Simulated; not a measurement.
Results of a calculation; reference values are marked as such.
Spin polarisation of the 5f6 shell in Pu. Start: [Rn] 5f(up 3, down 3) 7s2; electrons of 5f are moved from spin down to spin up, other shells keep equal spins. Level of theory: scalar-relativistic Kohn-Sham, PBE, spin-polarised, spherical densities, finite nucleus; Fermi nuclear charge, rms radius of each element as measured or else 0.836 A^(1/3) + 0.57 fm (a radial shooting solver on a logarithmic mesh with Libxc functionals).

[
 {"moment (Bohr magnetons)": "0", "E - E(0) (eV)": "0.000", "e(5f up) (eV)": "-1.989", "e(5f down) (eV)": "-1.989", "7s down minus up (eV)": "0.000", "6p down minus up (eV)": "0.000", "6s down minus up (eV)": "0.000"},
 {"moment (Bohr magnetons)": "1", "E - E(0) (eV)": "-0.128", "e(5f up) (eV)": "-2.233", "e(5f down) (eV)": "-1.720", "7s down minus up (eV)": "0.068", "6p down minus up (eV)": "0.407", "6s down minus up (eV)": "0.538"},
 {"moment (Bohr magnetons)": "2", "E - E(0) (eV)": "-0.513", "e(5f up) (eV)": "-2.450", "e(5f down) (eV)": "-1.425", "7s down minus up (eV)": "0.136", "6p down minus up (eV)": "0.814", "6s down minus up (eV)": "1.076"},
 {"moment (Bohr magnetons)": "3", "E - E(0) (eV)": "-1.153", "e(5f up) (eV)": "-2.638", "e(5f down) (eV)": "-1.104", "7s down minus up (eV)": "0.207", "6p down minus up (eV)": "1.223", "6s down minus up (eV)": "1.616"},
 {"moment (Bohr magnetons)": "4", "E - E(0) (eV)": "-2.047", "e(5f up) (eV)": "-2.793", "e(5f down) (eV)": "-0.753", "7s down minus up (eV)": "0.279", "6p down minus up (eV)": "1.635", "6s down minus up (eV)": "2.155"},
 {"moment (Bohr magnetons)": "5", "E - E(0) (eV)": "-3.194", "e(5f up) (eV)": "-2.907", "e(5f down) (eV)": "-0.367", "7s down minus up (eV)": "0.356", "6p down minus up (eV)": "2.048", "6s down minus up (eV)": "2.695"}
]

At moment 5 the spin-polarisation energy is -3.194 eV and the 5f exchange splitting 2.540 eV, that is 0.508 eV per Bohr magneton; E = -I m^2/4 would give I = 0.511 eV.

Run times: 7 timed runs behind this needed 0.34 to 0.41 s of wall time each (median 0.34 s), on one thread (processor not recorded).
